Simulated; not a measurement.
Vertical ionisation energy (eV) of eight silicon and germanium compounds: PBE beside PBE0, computed with an electronic-structure code for isolated molecules in the bases named; differences from unrounded values. The eight are the first of their class met in an unordered collection, after screening for sound electronic states; none was chosen by its value. Functionals give these values as differences of separate SCF runs (ΔSCF), EOM-CCSD as a root; each molecule has one DFT geometry for both levels.

```tsv
molecule	basis	PBE0	PBE	difference
CH7BOSi, SMILES CBO[SiH3]	def2-SVPD	10.39	9.98	-0.41
C2H7FOSi2, SMILES O[SiH2][Si@H](C=C)F	def2-SVPD	9.41	9.05	-0.36
C4H10OSi, SMILES C=C[C@H]([SiH3])CO	def2-SVPD	9.17	8.90	-0.27
C2H10N2Si2, SMILES C/C(=N\[SiH3])[SiH2]N	def2-SVPD	8.41	8.14	-0.27
C₄H₉ClSi, SMILES [SiH3]C[C@@H]1C[C@@H]1Cl	def2-SVPD	9.62	9.24	-0.38
CH₁₁NSi₄, SMILES [SiH]([SiH3])([SiH3])/C=N\[SiH3]	def2-SVPD	8.25	8.07	-0.18
Si(CCH)(OH)3 (C₂H₄O₃Si), SMILES C#C[Si](O)(O)O	def2-SVPD	10.77	10.27	-0.50
C2H6ClFSi, SMILES C[Si](C)(F)Cl	def2-SVPD	10.84	10.39	-0.45
```

PBE lies below PBE0 in 8 and above it in 0 of the eight; the mean signed difference is -0.35 and the largest -0.50 eV.
